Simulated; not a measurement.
Cost and result for the atomization energy of `FC1(F)O[SiH2][SiH2]1` (10 atoms, 10 bonds).

Z-matrix (Å, degrees):
```
C
F 1 1.353
O 1 1.381 2 108.9
Si 1 1.963 2 115.4 3 -113.9
F 1 1.353 2 105.9 3 117.0
Si 3 1.695 1 107.6 2 -122.4
H 4 1.483 1 113.5 2 -126.5
H 4 1.483 1 113.6 2 2.1
H 6 1.483 3 110.8 1 119.1
H 6 1.483 3 110.8 1 -119.2
```

Charge 0, multiplicity 1. Geometry: relaxed with PBE0-D4/def2-TZVP. Program: an electronic-structure code. All runs use 4 threads of an Arm Neoverse V1 on a shared host. Times are those of one run each, without the atoms' runs, and a repeat can differ threefold. Electronic energies, without spin–orbit coupling; frozen cores. CCSD(T)/CBS adds CCSD(T) − MP2 in def2-TZVPP to the MP2 limit, and its time is that of the two runs behind it. T1 = 0.014. B3LYP takes the VWN-RPA correlation (the form of Gaussian; ORCA's B3LYP/G).

CCSD(T)/CBS is a level of theory with its own doubt, some kJ/mol a heavy atom from the limit and from the frozen cores, so smaller differences don't rank the functionals.

```
                             level  functions  wall time  atomization (kJ/mol)  difference from CCSD(T)/CBS  per bond
   PBE-D4/def2-TZVPP (with forces)        264      2.9 s                3627.3                         83.3       8.3
                PBE0-D4/def2-TZVPP        264      3.8 s                3530.1                        -13.9      -1.4
r2SCAN-D4/def2-TZVPP (with forces)        264        6 s                3562.6                         18.6       1.9
 B3LYP-D4/def2-TZVPP (with forces)        264        6 s                3517.7                        -26.3      -2.6
                 B2PLYP/def2-TZVPP        264        7 s                3483.9                        -60.1      -6.0
                ωB97X-V/def2-TZVPP        264      9.5 s                3577.7                         33.7       3.4
  ωB97M-V/def2-TZVPP (with forces)        264       14 s                3555.4                         11.4       1.1
                    MP2/def2-QZVPP        488       30 s                3592.8                         48.8       4.9
                CCSD(T)/def2-TZVPP        264      5 min                3431.2                       -112.8     -11.3
                 CCSD(T)/CBS(def2)          –    5.5 min                3544.0                          0.0       0.0
```

From PBE to PBE0 (25 % exact exchange), in def2-TZVPP and without D4, the atomization energy moves by −93.5 kJ/mol: exact exchange takes away binding that semilocal exchange gives to molecules. The D4 term adds +38.9 kJ/mol with B3LYP and +20.2 kJ/mol with PBE0; it sums over pairs of atoms, weighted by their polarisabilities, and B3LYP, whose exchange is more repulsive, gets the larger term. In def2-TZVPP, CCSD(T) changes the Hartree–Fock value by +970.2 kJ/mol (the triples alone add +67.3 kJ/mol) and MP2 changes it by +1064.5 kJ/mol; breaking electron pairs costs correlation energy, which Hartree–Fock lacks.
